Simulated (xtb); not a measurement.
H$_{2}$B$_{3}$Cl$_{3}$N$_{3}$, charge -1, singlet, geometry from GFN2-xTB (a state made from the parent by changing its charge); GFN0-xTB (xtb 6.7.1).

Input for xtb:
```
$ xtb mol.xyz --gfn 0 --chrg -1 --json

# file mol.xyz
11

Cl     3.06833210    -0.78087770    -0.22114493
B      1.39523143    -0.24456683    -0.09728063
N      1.03244511     1.07272525    -0.03479517
B     -0.29520844     1.38750646     0.06020797
Cl    -0.89170251     3.04242700     0.14778879
N     -1.33483110     0.36323038     0.09690349
B     -0.94591461    -0.98281881     0.03187894
Cl    -2.17287253    -2.25764566     0.07322953
N      0.41139037    -1.32269852    -0.06578195
H     -2.30776230     0.62705470     0.16750697
H      0.71031960    -2.28682052    -0.11367042
```

Output, abridged:

```
   ID    Z sym.   atoms
    1   17 Cl     1, 5, 8
    2    5 B      2, 4, 7
    3    7 N      3, 6, 9
    4    1 H      10, 11

           -------------------------------------------------
          |                Calculation Setup                |
           -------------------------------------------------

           -------------------------------------------------
          |                 G F N 0 - x T B                 |
           -------------------------------------------------

          ...................................................
          :                      SETUP                      :
          :.................................................:
          :  # basis functions                  58          :
          :  # atomic orbitals                  55          :
          :  # shells                           25          :
          :  # electrons                        48          :
          :  electronic temp.          300.0000000     K    :
          :  accuracy                    1.0000000          :
          :  -> integral cutoff          0.2500000E+02      :
          :  -> integral neglect         0.1000000E-07      :
          ...................................................

         :::::::::::::::::::::::::::::::::::::::::::::::::::::
         ::                     SUMMARY                     ::
         :::::::::::::::::::::::::::::::::::::::::::::::::::::
         :: total energy             -28.604683393239 Eh    ::
         :: gradient norm              0.092879093757 Eh/a0 ::
         :: HOMO-LUMO gap              5.879980048932 eV    ::
         ::.................................................::
         :: H0 energy                -27.433286779564 Eh    ::
         :: repulsion energy           0.201664969402 Eh    ::
         :: electrostat energy        -1.308819628262 Eh    ::
         :: -> Gsolv                   0.000000000000 Eh    ::
         ::    -> Gsasa                0.000000000000 Eh    ::
         ::    -> Gshift               0.000000000000 Eh    ::
         :: dispersion energy         -0.005710204884 Eh    ::
         :: short-range corr.         -0.058531749931 Eh    ::
         :: add. restraining           0.000000000000 Eh    ::
         :: total charge              -1.000000000000 e     ::
         :::::::::::::::::::::::::::::::::::::::::::::::::::::

           -------------------------------------------------
          |                Property Printout                |
           -------------------------------------------------

    * Orbital Energies and Occupations

         #    Occupation            Energy/Eh            Energy/eV
      -------------------------------------------------------------
         1        2.0000           -0.9710132             -26.4226
       ...           ...                  ...                  ...
        12        2.0000           -0.5014235             -13.6444
        13        2.0000           -0.4936193             -13.4321
        14        2.0000           -0.4789097             -13.0318
        15        2.0000           -0.4677202             -12.7273
        16        2.0000           -0.4658043             -12.6752
        17        2.0000           -0.4639393             -12.6244
        18        2.0000           -0.4507687             -12.2660
        19        2.0000           -0.4471466             -12.1675
        20        2.0000           -0.4452024             -12.1146
        21        2.0000           -0.4399202             -11.9708
        22        2.0000           -0.4396900             -11.9646
        23        2.0000           -0.4381961             -11.9239
        24        2.0000           -0.4347664             -11.8306 (HOMO)
        25                         -0.2186811              -5.9506 (LUMO)
        26                         -0.2080639              -5.6617
        27                         -0.1677922              -4.5659
        28                         -0.1528240              -4.1586
        29                         -0.1442521              -3.9253
        30                         -0.1427586              -3.8847
        31                         -0.1376392              -3.7454
        32                         -0.1329031              -3.6165
        33                         -0.0679407              -1.8488
        34                         -0.0655798              -1.7845
        35                         -0.0636959              -1.7333
       ...                                ...                  ...
        55                          0.4547679              12.3749
      -------------------------------------------------------------
                  HL-Gap            0.2160853 Eh            5.8800 eV
             Fermi-level            0.0000000 Eh            0.0000 eV

     #   Z          covCN         q      C6AA      α(0)
     1  17 Cl       0.849    -0.247   104.896    15.656
     2   5 B        2.577     0.289    30.005     9.058
     3   7 N        1.702    -0.468    33.031     8.526
     4   5 B        2.577     0.289    30.005     9.058
     5  17 Cl       0.849    -0.247   104.896    15.656
     6   7 N        2.569    -0.588    33.897     8.716
     7   5 B        2.537     0.269    30.872     9.260
     8  17 Cl       0.844    -0.272   105.688    15.715
     9   7 N        2.569    -0.588    33.897     8.716
    10   1 H        0.860     0.282     0.771     1.375
    11   1 H        0.860     0.282     0.771     1.375

 Mol. C6AA /au·bohr⁶  :       4401.367132
 Mol. C8AA /au·bohr⁸  :     152330.089908
 Mol. α(0) /au        :        103.108928

Wiberg/Mayer (AO) data.
largest (>0.10) Wiberg bond orders for each atom

 ---------------------------------------------------------------------------
     #   Z sym  total        # sym  WBO       # sym  WBO       # sym  WBO
 ---------------------------------------------------------------------------
     1  17 Cl   0.948 --     2 B    0.866
     2   5 B    3.025 --     3 N    1.134     9 N    0.950     1 Cl   0.866
     3   7 N    2.396 --     4 B    1.134     2 B    1.134
     4   5 B    3.025 --     3 N    1.134     6 N    0.950     5 Cl   0.866
     5  17 Cl   0.948 --     4 B    0.866
     6   7 N    3.063 --     7 B    1.056     4 B    0.950    10 H    0.944
     7   5 B    3.028 --     6 N    1.056     9 N    1.056     8 Cl   0.854
     8  17 Cl   0.935 --     7 B    0.854
     9   7 N    3.063 --     7 B    1.056     2 B    0.950    11 H    0.944
    10   1 H    0.971 --     6 N    0.944
    11   1 H    0.971 --     9 N    0.944
 ---------------------------------------------------------------------------

Topologies differ in total number of bonds
Writing topology from bond orders to xtbtopo.mol

 dipole moment from electron density (au)
     X       Y       Z
  -1.8723  -1.9453   0.0631  total (Debye):    6.864

           -------------------------------------------------
          | TOTAL ENERGY              -28.604683393239 Eh   |
          | GRADIENT NORM               0.092879093757 Eh/α |
          | HOMO-LUMO GAP               5.879980048932 eV   |
           -------------------------------------------------

normal termination of xtb
```
